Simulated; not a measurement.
Question: Neutral oganesson, [Rn] 5f14 6d10 7s2 7p6. All-electron calculation, non-relativistic Kohn-Sham, exchange-only B88, spin-polarised, spherical densities, point nucleus. Program: a radial shooting solver on a logarithmic mesh with Libxc functionals. Every spin shell is full or empty, so the densities are truly spherical. Functionals are evaluated on that one density, not self-consistently. Rank these orbital-free kinetic functionals by their error against the exact value of the orbitals, and give that value: Thomas-Fermi, von Weizsacker, TF + vW, TF + vW/9, TF + vW/5, LC94, APBEK, revAPBEK, Perdew 92, Pearson, DePristo-Kress, Ernzerhof.

Answer: Exact: 46324.4 hartree. From best to worst, with 100 (|E| - |E exact|)/|E exact| (equal figures are ties): LC94 +0.03, APBEK +0.04, revAPBEK +0.15, DePristo-Kress -0.22, Ernzerhof -0.46, Perdew 92 -0.62, TF + vW/9 -0.63, Pearson -0.74, TF + vW/5 +2.13, Thomas-Fermi -4.08, TF + vW +26.98, von Weizsacker -68.95.

The run behind this took 0.51 s of wall time on one thread (processor not recorded).
